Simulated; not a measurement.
Input:

Input:
```yaml
crystal:
  periodic: [false, false, false]
  atoms:
    - {symbol: Zn, position_ang: [0.08062821, 0.01543107, 0.04053830]}
    - {symbol: H, position_ang: [-1.05266009, -1.14082203, -0.57371648]}
    - {symbol: H, position_ang: [-1.36618618, 0.67788989, -0.64243240]}
basis:
  gaussian:
    orbitals: STO-3G
magnetization: {spin_polarized: true, initial_magnetization: 2}
correlation: {method: ccsd_t, electrons: outside_noble_gas}
```

Task: Predict the final energy.

Result: -1758.60675 Eh (CCSD(T)/STO-3G). The basis has 20 functions.

The spin state was set by rule; other spins were not relaxed.
